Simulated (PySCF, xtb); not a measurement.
Ga(H)(OH)2(NH3) (GaH6NO2), SMILES N.[OH][GaH][OH] (of its parts, which are bonded in the computed structure), neutral, multiplicity 1.

GFN2-xTB (xtb) at its own geometry gives an orbital gap of 7.17 eV and a dipole moment of 3.31 D.

Coordinates come from a TPSSh-D3(BJ)/def2-SVP optimisation. The structure was generated by enumeration; whether it is a known compound was not checked. One conformer was computed; it need not be the lowest.

**Question.** What does ωB97X/def2-TZVP (PySCF) give? (An estimate is asked for; the answer gives what the named calculation found.)

**Answer.** gap 12.27 eV (levels -10.01 and 2.26 eV), dipole 3.71 D.
